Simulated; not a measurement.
Reactions of H4O2SSi (`O[SiH](O)S`).

Program: an electronic-structure code. Geometries: PBE0-D4/def2-TZVP. ΔE: electronic, gas phase. CCSD(T)/CBS is the MP2 limit (def2-TZVPP, def2-QZVPP) plus CCSD(T) − MP2 in def2-TZVPP, frozen cores. This one scheme is used for every species. DFT in def2-TZVPP. Elements past krypton have def2 core potentials. For Ge, Mo outer-core shells are correlated without core-valence functions, which leaves a few kJ/mol of doubt a bond. Scalar relativity is left out up to krypton. One conformer a species, not always the lowest.

| reaction | PBE-D4 (eV) | ωB97X-V (eV) |
| --- | --- | --- |
| `O[SiH](O)S` + `[CH3][Mo](=[NH])(=[NH])[F]` → `O[SiH](F)S` + `[CH3][Mo](=[NH])(=[NH])[OH]` | -0.08 | -0.08 |
| `O[SiH](O)S` + `F[Si](F)(F)O[Si](Cl)(Cl)Cl` → `O[SiH](O)O[Si](F)(F)F` + `S[Si](Cl)(Cl)Cl` | -0.15 | -0.14 |
| `O[SiH](O)S` + `[BH2][GeH2][SiH3]` → `O[SiH]([SiH3])S` + `[BH2][GeH2][OH]` | 1.18 | 1.18 |
| `O[SiH](O)S` + `O[SiH2]P[SiH3]` → `O[SiH]([SiH3])S` + `O[SiH2]PO` | 1.65 | 1.73 |
| `O[SiH](O)S` + `C[SiH](N)[SiH2]N` → `C[SiH](O)S` + `N[SiH2][SiH](N)O` | -0.04 | -0.02 |
| `O[SiH](O)S` + `CN([SiH3])[SiH2]O` → `CN([SiH3])[SiH](O)O` + `O[SiH2]S` | -0.08 | -0.09 |
| `O[SiH](O)S` + `C[Si](N)(S)Cl` → `N[SiH](O)S` + `C[Si](O)(S)Cl` | -0.02 | -0.02 |
| `O[SiH](O)S` + `[CH3][AlH][CH]=O` → `O=C[SiH](O)S` + `[CH3][AlH][OH]` | -0.52 | -0.46 |
| `O[SiH](O)S` + `[OH][GeH3]` → `O[SiH](O)[O][GeH3]` + H₂S | -0.58 | -0.75 |
| `O[SiH](O)S` + `O=C(O)O[SiH3]` → `O[Si](O)(O)S` + `O=CO[SiH3]` | -1.06 | -1.11 |

(1) Give the CCSD(T)/CBS values in the same order. (An estimate is asked.)

Largest T1 diagnostic: 0.022, for `[CH3][Mo](=[NH])(=[NH])[OH]`.

Results:

(1) The calculation gave: -0.14, -0.16, 1.27, 1.82, -0.02, -0.08, -0.01, -0.46, -0.77, -1.24 eV.

Wall times of runs on species here (3 to 15 atoms): PBE-D4/def2-TZVPP single point (30 runs), 0.2 to 7 s each on 2 to 4 threads, plus one NVIDIA H100 GPU for 5 of the runs; PBE0-D4/def2-TZVP vibrational analysis (22 runs), 2.9 s to 3.1 min each on 2 to 4 threads, plus one NVIDIA H100 GPU for 2 of the runs. They ran on various AMD EPYC, Arm Neoverse and Intel Xeon processors (where recorded). Some hosts and some GPUs were shared, and the program was a development build.
